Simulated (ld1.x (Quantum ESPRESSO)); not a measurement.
**Building the ultrasoft potential for bismuth (PBE, scalar-relativistic).**

The input file (ld1.x (Quantum ESPRESSO) 7.5):

```
&input
   title='Bi', zed=83., rel=1, dft='PBE', iswitch=3,
   config='[Xe] 4f14 5d10 6s2 6p3 6d-2',
   nld=3, rlderiv=2.55, eminld=-3.0, emaxld=5.0, deld=0.02
 /
 &inputp
   pseudotype=3, tm=.true., lloc=-2, rcloc=1.75,
   nlcc=.false.,
   which_augfun='PSQ', rmatch_augfun_nc=.true.,
   file_pseudopw='Bi.UPF', file_wfcaegen='ae.wfc', file_wfcncgen='nc.wfc', file_beta='beta', file_chi='chi', file_wfcusgen='us.wfc'
 /
5
6S  1  0   2.00   0.00  1.50  1.85  0.0
6S  1  0   0.00  -0.70  1.50  1.85  0.0
6P  2  1   3.00   0.00  2.15  2.35  0.0
6P  2  1   0.00   3.30  2.15  2.35  0.0
6D  3  2  -2.00   0.25  2.05  2.20  0.0
 &test
   configts(1)='6s2 6p3'
 /
```

Command:

```bash
ld1.x < Bi.in > Bi.out
```

The program printed (shortened: banner, matrices, multipoles, cross overlaps and the repeated all-electron block are left out):

```
[... start of the log left out ...]
     s(3P/3P) =  1.000000  <r> =   0.1737  <r2> =    0.0350  r(max) =   0.1582
     s(4S/4S) =  1.000000  <r> =   0.3770  <r2> =    0.1603  r(max) =   0.3565
     s(4P/4P) =  1.000000  <r> =   0.4026  <r2> =    0.1841  r(max) =   0.3748
     s(3D/3D) =  1.000000  <r> =   0.1575  <r2> =    0.0290  r(max) =   0.1295
     s(5S/5S) =  1.000000  <r> =   0.8309  <r2> =    0.7730  r(max) =   0.7739
     s(5P/5P) =  1.000000  <r> =   0.9481  <r2> =    1.0130  r(max) =   0.8553
     s(4D/4D) =  1.000000  <r> =   0.4225  <r2> =    0.2059  r(max) =   0.3795
     s(4F/4F) =  1.000000  <r> =   0.4410  <r2> =    0.2322  r(max) =   0.3434
     s(5D/5D) =  1.000000  <r> =   1.2346  <r2> =    1.7660  r(max) =   1.0316
     s(6S/6S) =  1.000000  <r> =   2.1725  <r2> =    5.3476  r(max) =   1.8798
     s(6P/6P) =  1.000000  <r> =   3.0603  <r2> =   10.8777  r(max) =   2.4441

     ------------------------ End of All-electron run ------------------------

     --------------------- Generating US pseudopotential ---------------------

      Generating local potential from pseudized AE potential:
      Matching radius rcloc =   1.7500
      Enforcing V''(0)=0 (lloc=-2)

      Local pseudo, rcloc= 1.744 Estimated cut-off energy=    10.68 Ry
      Wfc-us  6S rcutus= 1.833  Estimated cut-off energy=    13.09 Ry
      Wfc-us  6S rcutus= 1.833  Estimated cut-off energy=    13.55 Ry
      Wfc-us  6P rcutus= 2.354  Estimated cut-off energy=    13.37 Ry
      Wfc-us  6P rcutus= 2.354  Estimated cut-off energy=    22.60 Ry
      Wfc-us  6D rcutus= 2.184  Estimated cut-off energy=    45.32 Ry

     Q pseudized with Bessel functions
     Expected ecutrho=     112.4368 due to l1=  0   l2=  2

 %%%%%%%%%%%%%%%%%%%%%%%%%%%%%%%%%%%%%%%%%%%%%%%%%%%%%%%%%%%%%%%%%%%%%%%%%%%%%%
     Error in routine chargeps (1):
     negative rho
 %%%%%%%%%%%%%%%%%%%%%%%%%%%%%%%%%%%%%%%%%%%%%%%%%%%%%%%%%%%%%%%%%%%%%%%%%%%%%%

     stopping ...
```

The run stopped because the spherical valence density built from the smooth waves and the augmentation charge turned negative at some radius.

The run took about 0.13 s on one core of a shared server CPU.
